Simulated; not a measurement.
A set of 12 reactions (redistribution), with CCSD(T)/CBS values in kJ/mol:

```json
{"reaction": "`[CH3][Al]([NH2])[SiH2][SiH3]` + `N=[C](F)[GeH3]` → `[CH3][Al]([NH2])[C](=N)F` + `[SiH3][SiH2][GeH3]`", "ΔE": "-42.1"}
{"reaction": "`OBCCCl` + `C[SiH2]C(F)Cl` → `OBC(F)Cl` + `C[SiH2]CCCl`", "ΔE": "-11.0"}
{"reaction": "`C[N](C)[Hf]([OH])([Cl])[N](C)C` + `C[O][MgH]` → `C[O][Hf]([Cl])([N](C)C)[N](C)C` + `[OH][MgH]`", "ΔE": "-11.1"}
{"reaction": "`CC[O][Ga]([CH3])[F]` + `CSBS` → `C[S][Ga]([CH3])[F]` + `CCOBS`", "ΔE": "-67.5"}
{"reaction": "`BB[SiH3]` + `C[SiH2]N(C)C` → `CN(C)B[SiH3]` + `B[SiH2]C`", "ΔE": "-81.4"}
{"reaction": "`[F][GaH][ZnH]` + `CO[SiH3]` → `[CH3][ZnH]` + `[F][GaH][O][SiH3]`", "ΔE": "-117.6"}
{"reaction": "`CS[SiH]` + `CO[Si](N)(F)F` → `N[SiH]` + `CO[Si](F)(F)SC`", "ΔE": "26.1"}
{"reaction": "`[SiH3][Sb]([SiH3])[Cl]` + `O[SiH](F)[SiH2]Cl` → `[SiH3][SbH][SiH3]` + `O[SiH](F)[SiH](Cl)Cl`", "ΔE": "-37.5"}
{"reaction": "`[CH3][AlH][SnH2][SiH3]` + `[SiH3]N[SiH2]Br` → `[SiH3][NH][SnH2][SiH3]` + `[CH3][AlH][SiH2]Br`", "ΔE": "104.4"}
{"reaction": "`[OH][GeH2][GeH3]` + `C#[C][AlH2]` → `C#[C][GeH2][OH]` + `[AlH2][GeH3]`", "ΔE": "45.3"}
{"reaction": "`[OH][GeH2][GeH3]` + `[CH3][GeH2][F]` → `[CH3][GeH2][GeH3]` + `[OH][GeH2][F]`", "ΔE": "-16.9"}
{"reaction": "`FB(CCl)[SiH2]S` + `C=[CH][ZnH]` → `F[B]([ZnH])CCl` + `C=C[SiH2]S`", "ΔE": "-13.7"}
```

Computed with an electronic-structure code on PBE0-D4/def2-TZVP structures; ΔE is electronic, products minus reactants. CCSD(T)/CBS is the MP2 limit (def2-TZVPP, def2-QZVPP) plus CCSD(T) − MP2 in def2-TZVPP, frozen cores. This one scheme is used for every species. DFT in def2-TZVPP. B3LYP here is the variant with VWN-RPA as its local correlation; programs differ in this. Elements past krypton have def2 core potentials. For Br, Ga, Ge, Hf, Mg, Sb, Sn outer-core shells are correlated without core-valence functions, which leaves a few kJ/mol of doubt a bond. Scalar relativity is left out up to krypton. One conformer a species, not always the lowest. Close contacts that the SMILES don't draw, and that count in the energies: Br···Al 2.67 Å in `[CH3][AlH][SiH2]Br`.

(1) Give the mean, mean absolute and largest difference (level minus CCSD(T)/CBS, kJ/mol) for: r2SCAN-D4, PBE0-D4, B3LYP-D4, ωB97X-V, ωB97M-V, B2PLYP, r2SCAN, B3LYP, HF/def2-TZVPP, MP2/def2-TZVPP, CCSD/def2-TZVPP, CCSD(T)/def2-TZVPP, SCS-MP2/def2-QZVPP, CCSD/CBS(def2). (Best estimate.)

The largest T1 diagnostic in the set is 0.016, for `CS[SiH]` (customary mark 0.02).

CCSD(T)/CBS is a level of theory with its own doubt, and the functionals carry their triple-zeta basis error, so these figures describe this set and don't rank the functionals.

## Answers

(1) The program gave:
| level | mean | mean absolute | largest |
| --- | --- | --- | --- |
| r2SCAN-D4 | 1.6 | 2.9 | 9.5 |
| PBE0-D4 | 1.6 | 3.3 | 15.5 |
| B3LYP-D4 | 2.5 | 3.8 | 14.9 |
| ωB97X-V | 0.8 | 2.5 | 7.5 |
| ωB97M-V | 0.3 | 3.5 | 8.6 |
| B2PLYP | 1.0 | 1.8 | 6.4 |
| r2SCAN | 1.8 | 3.0 | 9.1 |
| B3LYP | 3.1 | 5.1 | 17.4 |
| HF/def2-TZVPP | 3.4 | 7.8 | 25.6 |
| MP2/def2-TZVPP | -2.5 | 4.8 | -22.0 |
| CCSD/def2-TZVPP | -1.0 | 2.0 | -7.6 |
| CCSD(T)/def2-TZVPP | -1.6 | 3.0 | -8.2 |
| SCS-MP2/def2-QZVPP | -0.6 | 2.3 | -10.8 |
| CCSD/CBS(def2) | 0.7 | 1.7 | 5.3 |

Wall times of runs on species here (4 to 25 atoms): PBE0-D4/def2-TZVPP single point (47 runs), 0.4 to 16 s each on 2 to 4 threads, plus one NVIDIA H100 GPU for 6 of the runs; r2SCAN-D4/def2-TZVPP single point (47 runs), 0.95 to 27 s each on 2 to 4 threads, plus one NVIDIA H100 GPU for 6 of the runs; wB97X-V/def2-TZVPP single point (47 runs), 1.4 to 21 s each on 2 to 4 threads, plus one NVIDIA H100 GPU for 6 of the runs; wB97M-V/def2-TZVPP single point (47 runs), 1.7 to 23 s each on 2 to 4 threads, plus one NVIDIA H100 GPU for 6 of the runs; PBE0-D4/def2-TZVP relaxation (47 runs), 3.7 s to 5.1 min each on 2 to 4 threads, plus one NVIDIA H100 GPU for 7 of the runs; CCSD(T)/def2-TZVPP single point (43 runs), 0.95 s to 11 min each on 2 to 4 threads, plus one NVIDIA H100 GPU for 8 of the runs. They ran on various AMD EPYC, Arm Neoverse and Intel Xeon processors (where recorded). Some hosts and some GPUs were shared, so the times are rough. The program was a development build.
